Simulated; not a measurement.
Results of a calculation; reference values are marked as such.
Q: The mean radii <r> (bohr) of the occupied orbitals of an atom or ion are listed with their occupations. Level of theory: Dirac Kohn-Sham, PBE, spin-unpolarised, spherical densities, finite nucleus; Fermi nuclear charge, rms radius of each element as measured or else 0.836 A^(1/3) + 0.57 fm (a radial shooting solver on a logarithmic mesh with Libxc functionals).

orbital  occ.      <r>
1s1/2       2  0.01106
2s1/2       2  0.04545
2p1/2       2  0.03590
2p3/2       4  0.04805
3s1/2       2   0.1183
3p1/2       2   0.1100
3p3/2       4   0.1306
3d3/2       4   0.1117
3d5/2       6   0.1174
4s1/2       2   0.2397
4p1/2       2   0.2342
4p3/2       4   0.2649
4d3/2       2   0.2518
4d5/2       3   0.2597

Name the element and its charge. Open shells, if any, are shared by 2j + 1.

A: Z = 105, dubnium, charge +64: Db64+ in [Kr] 4d5. The 1s radius gives Z: for a bare nucleus <r> = (2 gamma + 1)/(2Z) with gamma = sqrt(1 - (Z/c)^2), 0.01088 bohr for Z = 105, and screening makes it slightly larger (0.01106 here). The occupations add up to 41, and the charge is Z minus that.

Timing: the calculation behind this took 0.07 s of wall time on one thread (processor not recorded).
